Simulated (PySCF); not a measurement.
Highest occupied level (eV) of eight compounds of closed-shell metals: PBE beside M06-2X, computed with PySCF for isolated molecules in the bases named; differences from unrounded values. The eight are the first of their class met in an unordered collection, after screening for sound electronic states; none was chosen by its value. Each molecule has one DFT geometry for both levels.

```json
[
 {"molecule": "Zn(Cl)(SMe) (CH3ClSZn), SMILES C[S][Zn][Cl]", "basis": "def2-TZVP", "M06-2X": "-8.24", "PBE": "-5.91", "difference": "2.34"},
 {"molecule": "Zn(Me)(GeH3) (CH6GeZn), SMILES [CH3][Zn][GeH3]", "basis": "def2-TZVPD", "M06-2X": "-7.93", "PBE": "-6.02", "difference": "1.91"},
 {"molecule": "C₃H₆AlCl, SMILES C=C[CH2][AlH][Cl]", "basis": "def2-TZVP", "M06-2X": "-8.19", "PBE": "-6.08", "difference": "2.11"},
 {"molecule": "Ga(Cl)2(SiH3) (Cl2GaH3Si), SMILES [Ga]([SiH3])([Cl])[Cl]", "basis": "def2-TZVP", "M06-2X": "-9.48", "PBE": "-7.27", "difference": "2.21"},
 {"molecule": "Al(H)(Me)(NCO) (C₂H₄AlNO), SMILES [CH3][AlH][N]=C=O", "basis": "def2-TZVP", "M06-2X": "-9.32", "PBE": "-6.76", "difference": "2.55"},
 {"molecule": "Al(All)(F)(OH) (C3H6AlFO), SMILES C(=C)[CH2][Al]([F])[OH]", "basis": "def2-TZVP", "M06-2X": "-8.16", "PBE": "-5.96", "difference": "2.20"},
 {"molecule": "Al(GeH3)2(H) (AlGe2H7), SMILES [GeH3][AlH][GeH3]", "basis": "def2-TZVP", "M06-2X": "-8.18", "PBE": "-6.33", "difference": "1.85"},
 {"molecule": "Al(Me)(vinyl)(OH) (C3H7AlO), SMILES C=[CH][Al]([CH3])[OH]", "basis": "def2-TZVP", "M06-2X": "-8.92", "PBE": "-6.41", "difference": "2.51"}
]
```

PBE lies below M06-2X in 0 and above it in 8 of the eight; the mean signed difference is 2.21 and the largest 2.55 eV.
